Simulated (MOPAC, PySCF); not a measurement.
C4H13InN2O, SMILES `C[N](C)[In]([OH])[N](C)C`, neutral singlet in the gas phase. 

Cartesian coordinates (Å):
SMILES: C[N](C)[In]([OH])[N](C)C
```xyz
21

C      3.0430    -0.2531    -0.7188
N      1.8071    -0.4084     0.0003
C      1.9430    -1.0672     1.2673
In     0.1049     0.3860    -0.7297
O      0.3774     1.3393    -2.4712
N     -1.7738     0.2772     0.0191
C     -2.8529     1.0136    -0.5762
C     -2.1317    -0.3947     1.2358
H      3.7892     0.3389    -0.1477
H      3.5163    -1.2325    -0.9410
H      2.8812     0.2599    -1.6791
H      2.3570    -2.0920     1.1598
H      2.6234    -0.5228     1.9563
H      0.9744    -1.1636     1.7811
H     -0.4512     1.6211    -2.8727
H     -3.7092     0.3576    -0.8393
H     -3.2524     1.8050     0.0935
H     -2.5307     1.5112    -1.5049
H     -2.4668     0.3068     2.0300
H     -2.9624    -1.1146     1.0790
H     -1.2859    -0.9680     1.6452
```
Charge 0, multiplicity 1.

All levels are single points at this geometry (PBE0-D3(BJ)/def2-SVP); Pople sets use spherical d functions. Orbital energies aren't observables, and empty levels follow the basis.

| level | HOMO (eV) | LUMO (eV) | gap (eV) | dipole (D) | vertical IE, Delta-SCF (eV) |
|---|---|---|---|---|---|
| PBE-D3(BJ)/def2-TZVP in PySCF | -4.54 | -1.99 | 2.54 | 1.77 | 6.96 |
| TPSSh-D3(BJ)/def2-TZVP in PySCF | -5.10 | -1.45 | 3.65 | 1.83 | 7.10 |
| B3LYP/6-311+G** (LANL2DZ on In) in PySCF | -5.64 | -1.34 | 4.30 | 2.20 | – |
| B3LYP/6-31G* (LANL2DZ on In) in PySCF | -5.28 | -0.74 | 4.53 | 1.89 | 7.09 |
| B3LYP/LANL2DZ in PySCF | -5.27 | -0.83 | 4.44 | 2.47 | – |
| SVWN5/6-31G* (LANL2DZ on In) in PySCF | -4.28 | -1.61 | 2.67 | 1.83 | 6.83 |
| HF/6-31G* (LANL2DZ on In) in PySCF | -8.81 | 2.33 | 11.14 | 2.22 | – |
| AM1 in MOPAC | -8.59 | -1.50 | 7.09 | 1.71 | – |
| PM7 in MOPAC | -7.56 | -0.46 | 7.10 | 3.17 | – |
